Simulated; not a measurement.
`O[SiH2]CS` + `C=C[SiH](O)O` → `C=C[SiH](O)O[SiH2]O` + CH₃SH  (ligand exchange at the Si–C bond)

Computed with an electronic-structure code on PBE0-D4/def2-TZVP structures; ΔE is electronic, products minus reactants. CCSD(T)/CBS is the MP2 limit (def2-TZVPP, def2-QZVPP) plus CCSD(T) − MP2 in def2-TZVPP, frozen cores. This one scheme is used for every species. Functionals use def2-TZVPP. B3LYP here is the variant with VWN-RPA as its local correlation; programs differ in this. Each species was taken in one conformer, which may not be the lowest.

| level | ΔE (kJ/mol) |
| --- | --- |
| PBE-D4 | -109.2 |
| B3LYP-D4 | -128.1 |
| SCS-MP2/def2-TZVPP | -128.5 |
| CCSD/CBS(def2) | -127.0 |

What does CCSD(T)/CBS give? (Estimate.)

The program gave: -123.7 kJ/mol. The listed levels differ from it by 14.5, -4.4, -4.8, -3.3 kJ/mol.

Largest T1 diagnostic among the species: 0.012.

In def2-TZVPP, CCSD(T) changes the Hartree–Fock value by +21.3 kJ/mol (the triples alone add +3.3 kJ/mol) and MP2 changes it by +21.9 kJ/mol. From PBE to PBE0 (25 % exact exchange), in def2-TZVPP and without D4, ΔE moves by −6.7 kJ/mol.

CCSD(T)/CBS has its own doubt, a few kJ/mol and more with outer-core shells, so smaller differences from it don't rank the levels.

Wall-clock times of runs on species here: PBE0-D4/def2-TZVP vibrational analysis (3 runs), 7.5 s to 2.3 min each. They ran on 2 to 4 threads of various AMD EPYC, Arm Neoverse and Intel Xeon processors. Shared hosts; development build.
